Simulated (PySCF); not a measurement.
**Correlation energy of Th⁷⁵⁺ (thorium, charge +75)**

[Ne] 3s2 3p3, high-spin 4S determinant. Computed with PySCF 2.14 in an even-tempered Gaussian basis (16 s from 26 bohr⁻², ratio 2.5; 12 p from 34 bohr⁻², ratio 2.5; 4 d from 130 bohr⁻², ratio 2.7; 4 f from 190 bohr⁻², ratio 2.7), with scalar relativity by spin-free X2C-1e. Frozen: 1s2; 13 electrons correlated; the 16 highest virtual orbitals of each spin left out.

```
  level  correlation energy (mhartree)
   CCSD                        -589.30
    (T)                          -0.27
CCSD(T)                        -589.57
```

Diagnostics: T1 = 7.6e-05, D1 = 0.0002, largest double amplitude 0.011.

Spin-orbit coupling is strong in this species (close to jj coupling), so the high-spin LS determinant is a model state, not a physical level.

Cost of the coupled-cluster step: about 50 core-seconds, for 13 correlated electrons.

Iterations:

```
CC2 = 0
CCSD nocc = (np.int64(8), np.int64(5)), nmo = (83, 83)
frozen orbitals [[0, 84, 85, 86, 87, 88, 89, 90, 91, 92, 93, 94, 95, 96, 97, 98, 99], [0, 84, 85, 86, 87, 88, 89, 90, 91, 92, 93, 94, 95, 96, 97, 98, 99]]
max_cycle = 100
direct = 0
conv_tol = 1e-08
conv_tol_normt = 1e-06
diis_space = 8
diis_start_cycle = 0
Init t2, MP2 energy = -0.582419947823166
Init E_corr(UCCSD) = -0.582419947823166
cycle = 1  E_corr(UCCSD) = -0.588579117088776  dE = -0.00615916927  norm(t1,t2) = 0.00244657
cycle = 2  E_corr(UCCSD) = -0.589227728541481  dE = -0.000648611453  norm(t1,t2) = 0.000260064
cycle = 3  E_corr(UCCSD) = -0.589298836264583  dE = -7.11077231e-05  norm(t1,t2) = 2.89475e-05
cycle = 4  E_corr(UCCSD) = -0.589298587526472  dE = 2.48738111e-07  norm(t1,t2) = 5.33488e-07
cycle = 5  E_corr(UCCSD) = -0.589298586914137  dE = 6.12334738e-10  norm(t1,t2) = 3.04669e-09
UCCSD converged
E(UCCSD) = -19171.00380477978  E_corr = -0.5892985869141373
UCCSD(T) correction = -0.000265849030988927
```

At this charge the one-electron X2C treatment keeps the bare 1/r₁₂, with no two-electron picture change or Breit term. The effect here is smaller than on the frozen 1s shell; and a scalar Hamiltonian misses the large spin-orbit splitting of the p shells, which matters for ns² → np² pairs.

Spin-orbit coupling is strong in this species, so the high-spin LS determinant is a model state.
